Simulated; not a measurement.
The numbers below are computed, except where a source is named.
Dispersion coefficients C6 (hartree bohr^6) between ground-configuration atoms and ions, from the Casimir-Polder integral (3/pi) of alpha_A(iw) alpha_B(iw). Code: a radial shooting solver on a logarithmic mesh with Libxc functionals. Model: scalar-relativistic Kohn-Sham, LDA (Slater exchange, VWN5 correlation), spin-unpolarised, spherical densities, finite nucleus; Fermi nuclear charge, rms radius of each element as measured or else 0.836 A^(1/3) + 0.57 fm. Response by self-consistent Sternheimer equations with the Hartree and adiabatic LDA kernel, the relativistic mass of each level held fixed and spin-orbit coupling left out. For heavy and open-shell atoms this level of theory can miss by tens of per cent.

C6       Sc     Al    Au+     Zr    Lu+     Sg   Sb3+    Pa
Sc     1390
Al    918.1  613.1
Au+   296.2  206.9  106.6
Zr     1438  957.4  326.1   1499
Lu+   840.2  567.5  213.4  887.3  539.2
Sg     1011  687.9  275.2   1076  662.9  823.2
Sb3+  204.5  142.7  71.25  224.3  145.9  187.3  47.79
Pa     1915   1271  433.3   1992   1177   1427  297.9  2654

Static polarisabilities (bohr^3): Sc ([Ar] 3d1 4s2) 114.2, Al ([Ne] 3s2 3p1) 69.42, Au+ ([Xe] 4f14 5d10) 14.24, Zr ([Kr] 4d2 5s2) 110.3, Lu+ ([Xe] 4f14 6s2) 55.39, Sg ([Rn] 5f14 6d4 7s2) 64.38, Sb3+ ([Kr] 4d10 5s2) 10.01, Pa ([Rn] 5f2 6d1 7s2) 156.9. The combination rule 2 Ca Cb / ((alpha_b/alpha_a) Ca + (alpha_a/alpha_b) Cb) gives 665.0 for Sg-Lu+, against 662.9 from the integral.

Timing: 8 timed runs behind this took 0.23 to 1.1 s of wall time each (median 0.62 s), on one thread (processor not recorded).
